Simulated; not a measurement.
Values are calculated unless marked as measured or tabulated.
The mean radii <r> (bohr) of the occupied orbitals of an atom or ion are listed with their occupations. Level of theory: non-relativistic Kohn-Sham, PBE, spin-polarised, spherical densities, point nucleus (a radial shooting solver on a logarithmic mesh with Libxc functionals).

orbital  occ.      <r>
1s          2  0.01739
2s          2  0.07294
2p          6  0.06155
3s          2   0.1825
3p          6   0.1733
3d         10   0.1506
4s          2   0.3940
4p          6   0.3949
4d         10   0.3944
4f         14   0.3897
5s          2   0.8397
5p          6   0.8851
5d         10    1.021
6s          2    1.981
6p          6    2.292

Name the element and its charge. Open shells, if any, are filled with parallel spins first.

Answer. Z = 87, francium, charge +1: Fr+ in [Rn]. The 1s radius gives Z: for a bare nucleus <r> = 1.5/Z, 0.01724 bohr for Z = 87, and screening makes it slightly larger (0.01739 here). The occupations add up to 86, and the charge is Z minus that.

Timing: the run behind this took 0.46 s of wall time on one thread (processor not recorded).
